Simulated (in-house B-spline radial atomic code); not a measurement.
Orbital energies and mean radii along the 50-electron series, configuration 1s2 2s2 2p6 3s2 3p6 3d10 4s2 4p6 4d10 4f5/2(4). The effective charge is n√(-2ε), a non-relativistic measure. Computed with a radial B-spline atomic code at the basis-set limit: Dirac-Hartree-Fock, jj configuration that fills j = l - 1/2 first, finite nuclei.

| ion | Z | energy of 4p1/2 (Eh) | mean radius of 4p1/2 (bohr) | energy of 4s1/2 (Eh) | mean radius of 4s1/2 (bohr) | energy of 4d3/2 (Eh) | mean radius of 4d3/2 (bohr) | energy of 3d5/2 (Eh) | mean radius of 3d5/2 (bohr) | effective charge of 4p1/2 |
| --- | --- | --- | --- | --- | --- | --- | --- | --- | --- | --- |
| Tb15+ | 65 | -24.051 | 0.54221 | -26.916 | 0.53346 | -17.802 | 0.58705 | -58.666 | 0.21739 | 27.742 |
| Dy16+ | 66 | -26.018 | 0.52801 | -28.98 | 0.52039 | -19.477 | 0.56966 | -62.275 | 0.213 | 28.855 |
| Ho17+ | 67 | ? | ? | ? | ? | ? | ? | ? | ? | ? |
| Er18+ | 68 | ? | ? | ? | ? | ? | ? | ? | ? | ? |
| Tm19+ | 69 | -32.391 | 0.48912 | -35.653 | 0.48431 | -24.91 | 0.52327 | -73.792 | 0.20081 | 32.195 |
| Yb20+ | 70 | -34.672 | 0.47726 | -38.037 | 0.47323 | -26.857 | 0.50946 | -77.86 | 0.19704 | 33.309 |
| Lu21+ | 71 | -37.033 | 0.46591 | -40.502 | 0.46259 | -28.87 | 0.49637 | -82.04 | 0.19342 | 34.425 |
| Hf22+ | 72 | -39.473 | 0.45502 | -43.048 | 0.45235 | -30.952 | 0.48394 | -86.334 | 0.18992 | 35.541 |
| Ta23+ | 73 | -41.994 | 0.44457 | -45.675 | 0.44249 | -33.1 | 0.47212 | -90.74 | 0.18654 | 36.658 |
| W24+ | 74 | -44.595 | 0.43453 | -48.383 | 0.43299 | -35.315 | 0.46087 | -95.258 | 0.18328 | 37.776 |
| Re25+ | 75 | ? | ? | ? | ? | ? | ? | ? | ? | ? |
| Os26+ | 76 | -50.042 | 0.41559 | -54.049 | 0.41501 | -39.947 | 0.43989 | -104.63 | 0.17707 | 40.017 |
| Ir27+ | 77 | -52.889 | 0.40665 | -57.008 | 0.40649 | -42.363 | 0.4301 | -109.49 | 0.17413 | 41.139 |
| Pt28+ | 78 | -55.819 | 0.39802 | -60.051 | 0.39826 | -44.847 | 0.42074 | -114.45 | 0.17127 | 42.264 |
| Au29+ | 79 | -58.834 | 0.38971 | -63.18 | 0.39031 | -47.398 | 0.41177 | -119.53 | 0.16851 | 43.39 |
| Hg30+ | 80 | -61.934 | 0.38168 | -66.396 | 0.38261 | -50.016 | 0.40317 | -124.72 | 0.16583 | 44.519 |
| Tl31+ | 81 | -65.121 | 0.37393 | -69.698 | 0.37516 | -52.701 | 0.39491 | -130.02 | 0.16323 | 45.649 |
| Pb32+ | 82 | -68.394 | 0.36643 | -73.09 | 0.36795 | -55.454 | 0.38698 | -135.43 | 0.16071 | 46.782 |
| Bi33+ | 83 | -71.755 | 0.35917 | -76.57 | 0.36096 | -58.274 | 0.37936 | -140.95 | 0.15827 | 47.918 |
| Po34+ | 84 | -75.206 | 0.35215 | -80.141 | 0.35419 | -61.162 | 0.37202 | -146.58 | 0.15589 | 49.057 |
| At35+ | 85 | -78.747 | 0.34535 | -83.804 | 0.34761 | -64.118 | 0.36496 | -152.33 | 0.15359 | 50.199 |

Task: Fill in the row of Ho17+.

Result: energy of 4p1/2 (Eh): -28.064; mean radius of 4p1/2 (bohr): 0.51445; energy of 4s1/2 (Eh): -31.125; mean radius of 4s1/2 (bohr): 0.50786; energy of 4d3/2 (Eh): -21.22; mean radius of 4d3/2 (bohr): 0.55329; energy of 3d5/2 (Eh): -66; mean radius of 3d5/2 (bohr): 0.20878; effective charge of 4p1/2: 29.967.

Task: Fill in the row of Er18+.

Result: energy of 4p1/2 (Eh): -30.188; mean radius of 4p1/2 (bohr): 0.5015; energy of 4s1/2 (Eh): -33.349; mean radius of 4s1/2 (bohr): 0.49585; energy of 4d3/2 (Eh): -23.031; mean radius of 4d3/2 (bohr): 0.53785; energy of 3d5/2 (Eh): -69.839; mean radius of 3d5/2 (bohr): 0.20472; effective charge of 4p1/2: 31.081.

Task: Fill in the row of Re25+.

Result: energy of 4p1/2 (Eh): -47.277; mean radius of 4p1/2 (bohr): 0.42488; energy of 4s1/2 (Eh): -51.175; mean radius of 4s1/2 (bohr): 0.42384; energy of 4d3/2 (Eh): -37.597; mean radius of 4d3/2 (bohr): 0.45014; energy of 3d5/2 (Eh): -99.889; mean radius of 3d5/2 (bohr): 0.18012; effective charge of 4p1/2: 38.896.

Task: How does the screening of 4p1/2 change?

Result: Z less the effective charge goes from 37.26 at Z = 65 to 34.80 at Z = 85; as the effective charge is taken from the energy by the non-relativistic formula, relativistic binding enters this too.

Run times: 21 timed runs behind this took 0.46 to 0.93 s of wall time each (median 0.66 s), on one thread (processor not recorded).
